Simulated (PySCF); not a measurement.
Geometry:
```
atom   x (Å)   y (Å)   z (Å)
 Si1  -0.845   0.032  -0.840
  S2  -0.634  -0.056   1.719
  C3  -1.696  -1.416   2.236
  C4  -1.625   1.318   2.330
  H5  -2.647  -1.366   1.689
  H6  -1.854  -1.341   3.321
  H7  -1.177  -2.349   1.992
  H8  -2.579   1.352   1.786
  H9  -1.784   1.181   3.409
 H10  -1.061   2.239   2.145
Cl11  -0.656   0.086  -2.950
 S12   1.712   0.006  -0.629
 C13   2.288   1.391  -1.627
 C14   2.269  -1.344  -1.683
 H15   1.747   1.403  -2.583
 H16   3.371   1.283  -1.781
 H17   2.074   2.310  -1.070
 H18   1.742  -1.297  -2.646
 H19   3.357  -1.258  -1.816
 H20   2.022  -2.281  -1.173
Cl21  -2.957   0.051  -0.651
Cl22  -0.584   2.152  -0.542
Cl23  -0.626  -2.108  -0.658
```

Geometry: PBE0-D3(BJ)/def2-SVP; GIAO shifts from PySCF 2.14.0 with density-fitted response routines, gas phase, non-relativistic, averaged over equivalent atoms.

At PBE0/pcSseg-1 (296 basis functions):
```tsv
atoms	δ (ppm)
Si1	-112.4
S2/S12	23.6
C3/C4/C13/C14	28.6
H5/H6/H7/H8/H9/H10/H15/H16/H17/H18/H19/H20	2.35
Cl22/Cl23	323.1
Cl11/Cl21	224.1
```

Referencing at the same level of theory: 29Si (σ = 351.99 ppm), 13C (σ = 184.41 ppm), 1H (σ = 31.27 ppm) against TMS; 33S (σ = 495.66 ppm) against CS2; 35Cl (σ = 943.27 ppm) vs HCl.

Q: Predict the values at wB97X-D/pcSseg-1 on the same geometry.

A: 
| atoms | δ at wB97X-D/pcSseg-1 | change |
| --- | --- | --- |
| Si1 | -113.9 | -1.5 |
| S2/S12 | 16.1 | -7.5 |
| C3/C4/C13/C14 | 28.2 | -0.4 |
| H5/H6/H7/H8/H9/H10/H15/H16/H17/H18/H19/H20 | 2.33 | -0.02 |
| Cl22/Cl23 | 305.9 | -17.2 |
| Cl11/Cl21 | 213.1 | -11.0 |

References, each an isolated molecule treated in the same way: TMS for 29Si (352.93 ppm), 13C (184.54 ppm), 1H (31.38 ppm); CS2 for 33S (493.71 ppm); 35Cl (939.37 ppm) vs HCl.

The largest change is at Cl22/Cl23 (chlorine bonded to Si). Cost: 296 basis functions.

Wall times with 23 atoms in the input: PBE0/pcSseg-1 NMR shielding, 43 s; wB97X-D/pcSseg-1 NMR shielding, 44 s. They ran on 2 threads of AMD EPYC 9R45. This isn't a like-for-like benchmark. The hosts were shared, so the times are rough.
